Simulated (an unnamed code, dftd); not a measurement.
Reaction: BPH4 (SMILES PB) → BPH3 (SMILES [BH]P, doublet) + H (doublet) (the B-H bond breaks)
Each species at its own B3LYP-D3(BJ)/def2-TZVP minimum (unnamed code).

Wanted: bond dissociation energy (enthalpy at 298 K, B3LYP-D3(BJ) rigid-rotor harmonic-oscillator terms), in kJ/mol. Open shells are spin-unrestricted; no spin-orbit coupling. CBS(X,Y): correlation extrapolated as X^-3, Hartree-Fock from the larger set (Q,5: extrapolated as (X+1)exp(-9√X)). A bracket is a step between two methods taken in the basis named. The functionals are non-relativistic, so their misses hold any scalar relativity. '+ core + X2C': CCSD(T) terms for core correlation (cc-pwCVTZ, 1s frozen past Ne) and scalar relativity (cc-pVTZ-DK). Where a partner has so few electrons that a lower coupled-cluster level is exact, that level stands in.

Compared with CCSD(T)/CBS(cc-pV(Q+d)Z,cc-pV(5+d)Z) + [CCSDT(Q) - CCSD(T)]/cc-pV(T+d)Z + core + X2C (unnamed code).

**Question.** Rank these levels by how close they come to it, closest first: CAM-B3LYP-D3(BJ)/def2-TZVPD (unnamed code + dftd3); B3LYP/def2-TZVPD (unnamed code); PBE/def2-TZVPD (unnamed code); wB97X-V/def2-TZVPD (unnamed code).

**Answer.** CAM-B3LYP-D3(BJ)/def2-TZVPD (428.3 kJ/mol, difference -1.2), wB97X-V/def2-TZVPD (431.1 kJ/mol, difference 1.6), B3LYP/def2-TZVPD (424.6 kJ/mol, difference -4.9), PBE/def2-TZVPD (408.6 kJ/mol, difference -20.9)
